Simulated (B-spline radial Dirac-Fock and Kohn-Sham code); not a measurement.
Calculated with an atomic code on a B-spline grid, using Dirac-Fock energy differences between relaxed states, corrected for Breit and QED terms. Free atoms and ions in their tabulated ground configurations, energies from the vacuum level.

**Question.** Order these levels by binding energy, lowest first.
A. Fr³⁺ 3s
B. Rf 3d3/2
C. Au³⁺ 3s
D. Pu 3p1/2
E. S⁶⁺ 1s
F. W⁶⁺ 3p3/2

**Answer.** F (2373.6 eV), E (2595.3 eV), C (3480.6 eV), A (4691.0 eV), B (5333.2 eV), D (5560.3 eV).
